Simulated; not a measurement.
Species: the mendelevium ion Md86+. Configuration: [Ne] 3s2 3p3 (the NIST ground configuration). All-electron calculation, scalar-relativistic Kohn-Sham, BLYP, spin-polarised, spherical densities, finite nucleus; open shells are filled with parallel spins first (spin-orbit coupling, left out, can overturn this in heavy ions); Fermi nuclear charge, rms radius 5.89 fm (estimated from 0.836 A^(1/3) + 0.57 fm). Program: a radial shooting solver on a logarithmic mesh with Libxc functionals.

Normalised radial functions P(r) = r R(r), r in bohr:

r            3s up    3p up  3p down
0.0006167   0.6067   0.0157   0.0157
0.0007593   0.6870   0.0218   0.0218
0.0009424   0.7773   0.0305   0.0305
0.00117     0.8736   0.0428   0.0428
0.00144     0.9697   0.0591   0.0591
0.001787    1.0697   0.0825   0.0825
0.0022      1.1609   0.1136   0.1136
0.002731    1.2424   0.1579   0.1579
0.003389    1.2995   0.2184   0.2184
0.004173    1.3175   0.2969   0.2969
0.005179    1.2800   0.4053   0.4052
0.006428    1.1642   0.5472   0.5471
0.007914    0.9580   0.7209   0.7208
0.009822    0.6282   0.9422   0.9420
0.01219     0.1744   1.2009   1.2006
0.01501    -0.3646   1.4698   1.4693
0.01863    -0.9787   1.7346   1.7340
0.02293    -1.5295   1.9189   1.9181
0.02846    -1.9136   1.9506   1.9496
0.03533    -1.9297   1.7152   1.7140
0.04349    -1.4567   1.1515   1.1498
0.05398    -0.4268   0.1963   0.1942
0.067       0.9771  -1.0211  -1.0234
0.08249     2.3046  -2.1783  -2.1792
0.1024      3.1668  -2.9888  -2.9866
0.1271      3.1721  -3.0953  -3.0921
0.1564      2.4488  -2.5235  -2.5230
0.1942      1.4092  -1.5699  -1.5732
0.239       0.6068  -0.7443  -0.7489
0.2967      0.1728  -0.2399  -0.2436
0.3682      0.0309  -0.0500  -0.0518

3s up: eigenvalue -14672.2 eV, 2 radial nodes at r = 0.0131, 0.0579 bohr, <r> = 0.121 bohr, 90 % of the charge inside 0.177 bohr. 3p up: eigenvalue -13057.4 eV, 1 radial node at r = 0.0560 bohr, <r> = 0.124 bohr, 90 % of the charge inside 0.185 bohr. 3p down (empty): eigenvalue -13004.2 eV, 1 radial node at r = 0.0560 bohr, <r> = 0.124 bohr, 90 % of the charge inside 0.185 bohr.

Cost: the calculation behind this took 0.11 s of wall time on one thread (processor not recorded).
